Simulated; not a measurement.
Spin states of hydrogen iodide, started from a rough parent molecule geometry. Each multiplicity (1, 3) was relaxed separately from this start (or a copy with other small noise):

```xyz
2

I      0.7589     0.0054    -0.0236
H     -0.7589    -0.0054     0.0236
```

Charge 0. Energies are electronic, without zero-point terms. Runs at multiplicity 5 are not shown (unconverged, doubtful or too high), so this orders the listed states alone. The multiplicity alone is fixed; the spatial state is the one that the search reached.

Results with r2SCAN/def2-TZVP with def2 ECPs (unrestricted):

```tsv
state	ΔE (kcal/mol)	<S²>	point group	bonding	Hessian
singlet	0.0	0.00	C∞v	same bonds	minimum
triplet	77.3	2.01	C∞v	complex of I + H (closest contact I···H 2.8 Å), [H].[I]	minimum
```

- singlet: Bond lengths (Å): I1–H2 1.611.
- triplet: Shortest distance (Å): I1···H2 2.76.

Spin–orbit coupling is left out, which matters for heavy atoms.
triplet: Which piece holds the spin is not read from the run.
